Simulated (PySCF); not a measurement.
# C₆ coefficients of unlike pairs at UHF

Calculated with PySCF 2.14 from the dipole response of each species, C₆(A,B) = (3/π) ∫ α_A(iu) α_B(iu) du, in atomic units, from isotropic polarisabilities. For ions this is the dispersion term alone; charge-induced terms of lower order in 1/R come first.

| species | configuration | basis | relativity | α (bohr³) | C₆ (like pair) |
| --- | --- | --- | --- | --- | --- |
| S | [Ne] 3s2 3p4 (3P) | aug-cc-pVQZ-DK (7s6p4d3f2g) | spin-free X2C | 19.11 | 130.1 |
| Os | [Xe] 4f14 5d6 6s2 (5D) | x2c-TZVPPall with one added diffuse shell each of s, p, d, f type (12s8p8d4f1g) | spin-free X2C | 76.17 | 866.7 |
| Rn | [Rn] (1S) | aug-cc-pwCVTZ-PP with ECP60MDF (8s7p6d4f1g) | core potential | 32.70 | 400.1 |
| Kr²⁺ | [Ar] 3d10 4s2 4p4 (3P) | aug-cc-pVTZ-PP with ECP10MDF (6s5p4d2f) | core potential | 7.428 | 36.11 |

Estimate C₆ for Os with S.

The integral gives 319.5. The combination rule 2 C_A C_B / (C_A α_B/α_A + C_B α_A/α_B) gives 306.5 and the geometric mean 335.9.

No spin-orbit coupling is included.

The other pairs:

| pair | C₆ |
| --- | --- |
| Rn, Os | 556.1 |
| Kr²⁺, Os | 152.1 |
| Kr²⁺, Rn | 117.1 |
| Kr²⁺, S | 65.96 |
| Rn, S | 227.6 |
